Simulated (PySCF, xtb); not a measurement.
C5H6N, SMILES c1cccc[nH+]1, charge +1.

GFN2-xTB in xtb 6.7.1 at its own geometry gives an orbital gap of 4.19 eV.

The structure is a stationary point at PBE0-D3(BJ)/def2-SVP. The isomer is the one that the SMILES or the coordinates give; other isomers of the formula were not compared.

Question: What does PBE/def2-TZVP (PySCF) give? (Estimate from the structure and the level; the computed values follow.)

Answer: gap 4.50 eV (levels -12.42 and -7.92 eV).
